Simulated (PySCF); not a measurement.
C₃H₉O₄Si, charge -1, triplet, at a GFN2-xTB geometry of the parent state (a state made from the parent by changing its charge; the spin is typed, not shown lowest); PySCF with DF-PBE/cc-pVDZ.

Here is a job for PySCF.
```python
from pyscf import gto, scf, dft

mol = gto.M(
    atom='''
C    -0.28071699    2.27170060    0.27449872
O    -0.09760462    1.29720754   -0.68989778
Si    0.05791588   -0.33604541   -0.25867133
O     0.25046970   -1.21306027   -1.50309401
O    -1.24524834   -0.63426799    0.75526877
C    -2.44777024   -0.79704826    0.10866932
O     1.23254140   -0.35197576    0.93919993
C     2.52287744   -0.23933130    0.47770883
H    -0.36587870    3.24610308   -0.22545273
H    -1.19256683    2.09516575    0.86064947
H     0.56230897    2.30876910    0.97763746
H    -2.76528905    0.13096642   -0.38754502
H    -2.37671790   -1.56670478   -0.66713248
H    -3.21346606   -1.08705624    0.83898582
H     3.21836406   -0.36828278    1.31641569
H     2.70036910    0.74363719    0.01873827
H     2.73444798   -0.99311638   -0.28797457
''',
    basis='cc-pvdz',
    charge=-1,
    spin=2,
    verbose=4,
)

mf = dft.UKS(mol)
mf.xc = 'pbe'
mf = mf.density_fit(auxbasis='def2-universal-jkfit')
mf.kernel()
mf.analyze()
```

Question: Write the output that PySCF gives for this input, abridged.

Answer: 
```
PySCF version 2.14.0

[INPUT] verbose = 4
[INPUT] num. atoms = 17
[INPUT] num. electrons = 74
[INPUT] charge = -1
[INPUT] spin (= nelec alpha-beta = 2S) = 2
[INPUT] symmetry False subgroup None
[INPUT] Mole.unit = angstrom
[INPUT] Symbol           X                Y                Z      unit          X                Y                Z       unit  Magmom
[...]
nuclear repulsion = 524.818173969679
number of shells = 67
number of NR pGTOs = 286
number of NR cGTOs = 161
basis = cc-pvdz
ecp = {}

******** <class 'pyscf.df.df_jk.DFUKS'> ********
method = DFUKS
initial guess = minao
damping factor = 0
level_shift factor = 0
DIIS = <class 'pyscf.scf.diis.CDIIS'>
diis_start_cycle = 1
diis_space = 8
diis_damp = 0
SCF conv_tol = 1e-09
SCF conv_tol_grad = None
SCF max_cycles = 50
direct_scf = False
number electrons alpha = 38  beta = 36
XC library pyscf.dft.libxc version 7.1.2
    S. Lehtola, C. Steigemann, M. J. T. Oliveira, and M. A. L. Marques,  SoftwareX 7, 1–5 (2018)
XC functionals = pbe
    J. P. Perdew, K. Burke, and M. Ernzerhof,  Phys. Rev. Lett. 77, 3865 (1996)
    J. P. Perdew, K. Burke, and M. Ernzerhof,  Phys. Rev. Lett. 78, 1396 (1997)
    J. P. Perdew, K. Burke, and M. Ernzerhof,  Phys. Rev. Lett. 77, 3865 (1996)
    J. P. Perdew, K. Burke, and M. Ernzerhof,  Phys. Rev. Lett. 78, 1396 (1997)
radial grids:
    Treutler-Ahlrichs [JCP 102, 346 (1995); DOI:10.1063/1.469408] (M4) radial grids

becke partition: Becke, JCP 88, 2547 (1988); DOI:10.1063/1.454033
pruning grids: <function nwchem_prune>
grids dens level: 3
symmetrized grids: False
atomic radii adjust function: <function treutler_atomic_radii_adjust>
small_rho_cutoff = 0
Set gradient conv threshold to 3.16228e-05
tot grids = 206136
init E= -710.427152195732

cycle= 1 E= -708.868853362104  delta_E= 1.56  |g|= 1.08  |ddm|= 3.56

cycle= 2 E= -698.21117824679  delta_E= 10.7  |g|= 2.79  |ddm|= 17.7

cycle= 3 E= -708.587374715634  delta_E= -10.4  |g|= 1.24  |ddm|= 17.8

cycle= 4 E= -709.234534343329  delta_E= -0.647  |g|= 0.493  |ddm|=  2.5

cycle= 5 E= -708.754450367054  delta_E= 0.48  |g|= 1.12  |ddm|= 4.01

cycle= 6 E= -709.255207580268  delta_E= -0.501  |g|= 0.522  |ddm|= 3.03

cycle= 7 E= -709.286127216564  delta_E= -0.0309  |g|= 0.502  |ddm|=  4.7

cycle= 8 E= -709.384305181747  delta_E= -0.0982  |g|= 0.241  |ddm|=  2.4

cycle= 9 E= -709.368420759017  delta_E= 0.0159  |g|= 0.304  |ddm|= 2.11

cycle= 10 E= -709.39065741446  delta_E= -0.0222  |g|= 0.232  |ddm|= 0.437

cycle= 11 E= -709.42222799108  delta_E= -0.0316  |g|= 0.108  |ddm|= 0.907

cycle= 12 E= -709.374211086797  delta_E= 0.048  |g|= 0.296  |ddm|= 1.04

cycle= 13 E= -709.40081557536  delta_E= -0.0266  |g|= 0.209  |ddm|= 0.435

cycle= 14 E= -709.397768795447  delta_E= 0.00305  |g|= 0.217  |ddm|= 0.298

cycle= 15 E= -709.403992318951  delta_E= -0.00622  |g|= 0.194  |ddm|= 0.273

cycle= 16 E= -709.413598091915  delta_E= -0.00961  |g|= 0.15  |ddm|= 0.481

cycle= 17 E= -709.425774775866  delta_E= -0.0122  |g|= 0.0782  |ddm|= 0.468

cycle= 18 E= -709.42777298547  delta_E= -0.002  |g|= 0.053  |ddm|= 0.41

cycle= 19 E= -709.427397313329  delta_E= 0.000376  |g|= 0.0616  |ddm|= 0.253

cycle= 20 E= -709.429095337288  delta_E= -0.0017  |g|= 0.0285  |ddm|= 0.0797

cycle= 21 E= -709.429533355519  delta_E= -0.000438  |g|= 0.00951  |ddm|= 0.0636

cycle= 22 E= -709.429583275663  delta_E= -4.99e-05  |g|= 0.00287  |ddm|= 0.0682

cycle= 23 E= -709.429580907276  delta_E= 2.37e-06  |g|= 0.00322  |ddm|= 0.0553

cycle= 24 E= -709.429589988904  delta_E= -9.08e-06  |g|= 0.000855  |ddm|= 0.027

cycle= 25 E= -709.42959044834  delta_E= -4.59e-07  |g|= 0.000348  |ddm|= 0.00486

cycle= 26 E= -709.429590478059  delta_E= -2.97e-08  |g|= 0.00031  |ddm|= 0.00134

cycle= 27 E= -709.429590476698  delta_E= 1.36e-09  |g|= 0.000317  |ddm|= 0.000812

cycle= 28 E= -709.429590532819  delta_E= -5.61e-08  |g|= 0.000187  |ddm|= 0.00211

cycle= 29 E= -709.429590525279  delta_E= 7.54e-09  |g|= 0.000185  |ddm|= 0.00118

cycle= 30 E= -709.429590547983  delta_E= -2.27e-08  |g|= 6.01e-05  |ddm|= 0.00128

cycle= 31 E= -709.429590549267  delta_E= -1.28e-09  |g|= 3.25e-05  |ddm|= 8.58e-05

cycle= 32 E= -709.429590550017  delta_E= -7.51e-10  |g|= 1.03e-05  |ddm|= 0.000332

Extra cycle  E= -709.429590533018  delta_E= 1.7e-08  |g|= 0.00017  |ddm|= 0.000376
SCF not converged.
SCF energy = -709.429590533018 after 50 cycles  <S^2> = 2.002432  2S+1 = 3.0016209
**** SCF Summaries ****
Total Energy =                        -709.429590533018427
Nuclear Repulsion Energy =             524.818173969679492
One-electron Energy =                -2031.972092188839724
Two-electron Energy =                  797.724327686141692
Two-electron Coulomb Energy =          872.388802998342726
DFT Exchange-Correlation Energy =      -74.664475312201077
**** MO energy ****
                             alpha | beta                alpha | beta
[...]
To work with the spin densities directly, `use mulliken_meta_spin()` only printing them here.

 ** Mulliken spin pop alpha/beta on meta-lowdin orthogonal AOs **
 ** Mulliken Spin Density (per AO)  **
spin_pop of  0 C 1s        0.00000
spin_pop of  0 C 2s        0.02863
spin_pop of  0 C 3s        0.00134
spin_pop of  0 C 2px       0.00136
spin_pop of  0 C 2py       0.01763
spin_pop of  0 C 2pz       0.03905
spin_pop of  0 C 3px       0.00037
spin_pop of  0 C 3py       0.00224
spin_pop of  0 C 3pz       0.00786
spin_pop of  0 C 3dxy      0.00002
spin_pop of  0 C 3dyz     -0.00012
spin_pop of  0 C 3dz^2     0.00003
spin_pop of  0 C 3dxz      0.00012
spin_pop of  0 C 3dx2-y2   -0.00003
spin_pop of  1 O 1s       -0.00000
spin_pop of  1 O 2s        0.01921
spin_pop of  1 O 3s        0.00014
spin_pop of  1 O 2px       0.20858
spin_pop of  1 O 2py       0.00750
spin_pop of  1 O 2pz       0.00322
spin_pop of  1 O 3px       0.00004
spin_pop of  1 O 3py       0.00014
spin_pop of  1 O 3pz       0.00013
spin_pop of  1 O 3dxy     -0.00000
spin_pop of  1 O 3dyz      0.00000
spin_pop of  1 O 3dz^2     0.00007
[...]
spin_pop of  3 O 2py       0.01292
spin_pop of  3 O 2pz       0.01560
spin_pop of  3 O 3px      -0.00005
spin_pop of  3 O 3py       0.00084
spin_pop of  3 O 3pz       0.00041
spin_pop of  3 O 3dxy      0.00012
spin_pop of  3 O 3dyz      0.00025
spin_pop of  3 O 3dz^2     0.00010
spin_pop of  3 O 3dxz      0.00025
spin_pop of  3 O 3dx2-y2    0.00010
spin_pop of  4 O 1s       -0.00000
spin_pop of  4 O 2s        0.00825
spin_pop of  4 O 3s       -0.00001
spin_pop of  4 O 2px       0.01045
spin_pop of  4 O 2py       0.11794
spin_pop of  4 O 2pz       0.01055
spin_pop of  4 O 3px       0.00017
spin_pop of  4 O 3py      -0.00017
spin_pop of  4 O 3pz       0.00038
spin_pop of  4 O 3dxy      0.00001
spin_pop of  4 O 3dyz      0.00000
spin_pop of  4 O 3dz^2     0.00002
spin_pop of  4 O 3dxz      0.00003
spin_pop of  4 O 3dx2-y2    0.00009
spin_pop of  5 C 1s        0.00000
spin_pop of  5 C 2s        0.03266
spin_pop of  5 C 3s        0.00114
spin_pop of  5 C 2px       0.02745
spin_pop of  5 C 2py      -0.00318
spin_pop of  5 C 2pz       0.00625
spin_pop of  5 C 3px       0.00366
spin_pop of  5 C 3py       0.00038
spin_pop of  5 C 3pz       0.00209
spin_pop of  5 C 3dxy      0.00003
spin_pop of  5 C 3dyz      0.00006
spin_pop of  5 C 3dz^2    -0.00001
spin_pop of  5 C 3dxz     -0.00004
spin_pop of  5 C 3dx2-y2   -0.00007
spin_pop of  6 O 1s       -0.00000
spin_pop of  6 O 2s        0.00836
spin_pop of  6 O 3s       -0.00000
spin_pop of  6 O 2px       0.00237
spin_pop of  6 O 2py       0.12588
spin_pop of  6 O 2pz       0.01189
spin_pop of  6 O 3px       0.00005
spin_pop of  6 O 3py      -0.00013
spin_pop of  6 O 3pz       0.00046
spin_pop of  6 O 3dxy      0.00002
spin_pop of  6 O 3dyz      0.00000
spin_pop of  6 O 3dz^2     0.00002
spin_pop of  6 O 3dxz      0.00001
spin_pop of  6 O 3dx2-y2    0.00009
spin_pop of  7 C 1s        0.00000
spin_pop of  7 C 2s        0.03288
spin_pop of  7 C 3s        0.00115
spin_pop of  7 C 2px       0.02986
spin_pop of  7 C 2py      -0.00068
spin_pop of  7 C 2pz       0.00166
spin_pop of  7 C 3px       0.00477
spin_pop of  7 C 3py       0.00011
spin_pop of  7 C 3pz       0.00129
spin_pop of  7 C 3dxy      0.00004
spin_pop of  7 C 3dyz      0.00005
spin_pop of  7 C 3dz^2    -0.00002
spin_pop of  7 C 3dxz     -0.00003
spin_pop of  7 C 3dx2-y2   -0.00007
spin_pop of  8 H 1s        0.01312
spin_pop of  8 H 2s        0.01913
spin_pop of  8 H 2px       0.00000
spin_pop of  8 H 2py      -0.00002
spin_pop of  8 H 2pz       0.00031
spin_pop of  9 H 1s        0.06591
spin_pop of  9 H 2s        0.03914
spin_pop of  9 H 2px       0.00016
spin_pop of  9 H 2py       0.00028
spin_pop of  9 H 2pz       0.00017
spin_pop of  10 H 1s        0.06764
spin_pop of  10 H 2s        0.04026
spin_pop of  10 H 2px       0.00035
spin_pop of  10 H 2py       0.00017
spin_pop of  10 H 2pz       0.00010
spin_pop of  11 H 1s        0.05625
spin_pop of  11 H 2s        0.04702
spin_pop of  11 H 2px       0.00019
spin_pop of  11 H 2py       0.00036
spin_pop of  11 H 2pz      -0.00001
spin_pop of  12 H 1s        0.03823
spin_pop of  12 H 2s        0.01868
spin_pop of  12 H 2px       0.00030
spin_pop of  12 H 2py      -0.00001
spin_pop of  12 H 2pz      -0.00003
spin_pop of  13 H 1s        0.02549
spin_pop of  13 H 2s        0.02498
spin_pop of  13 H 2px       0.00000
spin_pop of  13 H 2py       0.00002
spin_pop of  13 H 2pz       0.00017
spin_pop of  14 H 1s        0.02562
spin_pop of  14 H 2s        0.02498
spin_pop of  14 H 2px       0.00002
spin_pop of  14 H 2py       0.00003
spin_pop of  14 H 2pz       0.00015
spin_pop of  15 H 1s        0.05706
spin_pop of  15 H 2s        0.04779
spin_pop of  15 H 2px       0.00033
spin_pop of  15 H 2py       0.00022
spin_pop of  15 H 2pz      -0.00001
spin_pop of  16 H 1s        0.03814
spin_pop of  16 H 2s        0.01853
spin_pop of  16 H 2px       0.00026
spin_pop of  16 H 2py       0.00004
spin_pop of  16 H 2pz      -0.00004
 ** Mulliken Spin Density (per atom)  **
spin density of  0 C =      0.09850
spin density of  1 O =      0.23915
spin density of  2 Si =      0.09039
spin density of  3 O =      0.46232
spin density of  4 O =      0.14771
spin density of  5 C =      0.07040
spin density of  6 O =      0.14904
spin density of  7 C =      0.07101
spin density of  8 H =      0.03254
spin density of  9 H =      0.10567
spin density of  10 H =      0.10853
spin density of  11 H =      0.10380
spin density of  12 H =      0.05717
spin density of  13 H =      0.05066
spin density of  14 H =      0.05080
spin density of  15 H =      0.10539
spin density of  16 H =      0.05693
 ** Mulliken pop alpha/beta on meta-lowdin orthogonal AOs **
 ** Mulliken pop       alpha | beta **
In total            38.00000 | 36.00000
 ** Mulliken atomic charges   ( Nelec_alpha | Nelec_beta ) **
charge of  0C =     -0.14584  (     3.12217      3.02367 )
charge of  1O =     -0.47692  (     4.35804      4.11888 )
charge of  2Si =      1.29510  (     6.39764      6.30726 )
charge of  3O =     -0.66059  (     4.56146      4.09913 )
charge of  4O =     -0.51492  (     4.33132      4.18360 )
charge of  5C =     -0.13260  (     3.10150      3.03110 )
charge of  6O =     -0.51442  (     4.33173      4.18269 )
charge of  7C =     -0.13288  (     3.10194      3.03094 )
charge of  8H =      0.04948  (     0.49153      0.45899 )
charge of  9H =      0.02303  (     0.54132      0.43565 )
charge of  10H =      0.02159  (     0.54347      0.43494 )
charge of  11H =      0.00878  (     0.54751      0.44371 )
charge of  12H =      0.05094  (     0.50312      0.44595 )
charge of  13H =      0.03509  (     0.50779      0.45712 )
charge of  14H =      0.03501  (     0.50790      0.45709 )
charge of  15H =      0.00789  (     0.54875      0.44336 )
charge of  16H =      0.05127  (     0.50283      0.44590 )

WARN: System has nonzero charge -1; the dipole moment is origin-dependent.
Location of origin: [0. 0. 0.]

Dipole moment(X, Y, Z, Debye): -0.12653,  0.33200,  0.84202
```

The run did not converge; its last values are not results.
